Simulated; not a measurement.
Results of a calculation; reference values are marked as such.
Bk IV, 94 electrons, occupied as [Rn] 5f8 (the NIST ground configuration).

Level of theory: Dirac Kohn-Sham, PBEsol, spin-unpolarised, spherical densities, point nucleus; open shells fill j = l - 1/2 first (a radial shooting solver on a logarithmic mesh with Libxc functionals).

Energy parts (eV):
| part | energy |
|---|---|
| total | -876751.22 |
| kinetic | 1111824.24 |
| electron-nucleus | -2296186.01 |
| Hartree | 321777.42 |
| exchange-correlation | -14166.88 |

Orbitals (lengths in bohr, moments of r in powers of bohr; <r^-3> diverges for s and p1/2):
orbital  occ.  eigenvalue (eV)  <r^-3>      <r>  small-component weight
1s1/2       2        -131996.9       -  0.01257                1.45e-01
2s1/2       2        -25180.88       -  0.05194                3.45e-02
2p1/2       2        -24312.76       -  0.04176                3.46e-02
2p3/2       4        -19312.81   42890  0.05271                2.86e-02
3s1/2       2        -6482.783       -   0.1356                1.19e-02
3p1/2       2        -6090.081       -   0.1271                1.19e-02
3p3/2       4        -4921.905   10890   0.1467                1.01e-02
3d3/2       4        -4317.078    1949   0.1261                9.98e-03
3d5/2       6        -4087.830    1451   0.1318                9.55e-03
4s1/2       2        -1721.977       -   0.2934                4.42e-03
4p1/2       2        -1542.756       -   0.2909                4.31e-03
4p3/2       4        -1229.992    2959   0.3289                3.62e-03
4d3/2       4        -950.0537   502.9   0.3235                3.41e-03
4d5/2       6        -893.7284   363.7   0.3345                3.25e-03
4f5/2       6        -524.8943   92.80   0.3190                2.91e-03
4f7/2       8        -509.5683   86.21   0.3243                2.84e-03
5s1/2       2        -412.5392       -   0.6012                1.50e-03
5p1/2       2        -340.2677       -   0.6216                1.39e-03
5p3/2       4        -261.3891   742.3   0.7019                1.14e-03
5d3/2       4        -156.4626   107.0   0.7732                9.34e-04
5d5/2       6        -144.7218   75.99   0.8010                8.79e-04
5f5/2       6         -32.1556   10.01    1.151                4.55e-04
5f7/2       2         -30.5879   9.026    1.183                4.34e-04
6s1/2       2         -81.8938       -    1.316                3.69e-04
6p1/2       2         -60.3586       -    1.458                2.98e-04
6p3/2       4         -47.3399   116.5    1.691                2.21e-04
6d3/2       0         -23.7374   9.649    2.321                1.12e-04
6d5/2       0         -22.6973   6.716    2.415                1.03e-04
7s1/2       0         -23.3781       -    3.044                7.45e-05

The highest occupied level is 5f7/2 at -30.588 eV. For comparison, the ionisation energy in NIST's Atomic Spectra Database is 36.0 eV (semi-empirical). In exact Kohn-Sham theory the highest level is minus the ionisation energy, but local and semilocal functionals leave it too shallow, through self-interaction and a potential that decays too fast; potentials with the right tail come closer. The density falls to 0.001 e/bohr^3 at r = 3.42 bohr.

Beside tabulated values, note that spin-unpolarised runs miss the spin-polarisation part of the exchange energy of open shells.

The run behind this needed 0.22 s (wall time) on one thread (processor not recorded).
